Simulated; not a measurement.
Vertical singlet–triplet gap (eV) of eight silicon and germanium compounds: PBE beside PBE0, computed with an electronic-structure code for isolated molecules in the bases named; differences from unrounded values. The eight are the first of their class met in an unordered collection, after screening for sound electronic states; none was chosen by its value. Functionals give these values as differences of separate SCF runs (ΔSCF), EOM-CCSD as a root; each molecule has one DFT geometry for both levels.

```csv
molecule,basis,PBE0,PBE,difference
"C₃H₈O₂Si, SMILES C=C[Si@@H](O)OC",def2-SVPD,4.09,4.24,0.16
"CH₅FO₂Si₂, SMILES F[Si@H]1OC[SiH2]O1",def2-SVPD,6.42,?,?
"C3H7FOSi, SMILES C=CC[Si@H](O)F",def2-SVPD,4.09,4.21,0.12
"C3H8O2Si, SMILES [SiH2](O/C=C/C)O",def2-SVPD,4.07,4.15,0.09
"C₃H₁₀O₂Si, SMILES CCO[Si@H](O)C",def2-SVPD,7.12,6.42,-0.70
"C2H9ClOSi2, SMILES CO[Si@H](Cl)[SiH2]C",def2-SVPD,5.75,?,?
"CH6F2Si3, SMILES F[Si@@H]1C[Si@H](F)[SiH2]1",def2-SVPD,4.46,?,?
"GeH7NSi, SMILES [GeH3][SiH2]N",def2-SVPD,5.15,4.80,-0.35
```

Q: Complete the blanks. (An estimate is asked for; the answer gives what the named calculation found.)

A: 
- CH6F2Si3, SMILES F[Si@@H]1C[Si@H](F)[SiH2]1, PBE: 4.20
- CH6F2Si3, SMILES F[Si@@H]1C[Si@H](F)[SiH2]1, difference: -0.26
- C2H9ClOSi2, SMILES CO[Si@H](Cl)[SiH2]C, PBE: 5.35
- C2H9ClOSi2, SMILES CO[Si@H](Cl)[SiH2]C, difference: -0.39
- CH₅FO₂Si₂, SMILES F[Si@H]1OC[SiH2]O1, PBE: 5.90
- CH₅FO₂Si₂, SMILES F[Si@H]1OC[SiH2]O1, difference: -0.51

PBE lies below PBE0 in 5 and above it in 3 of the eight; the mean signed difference is -0.23 and the largest -0.70 eV.
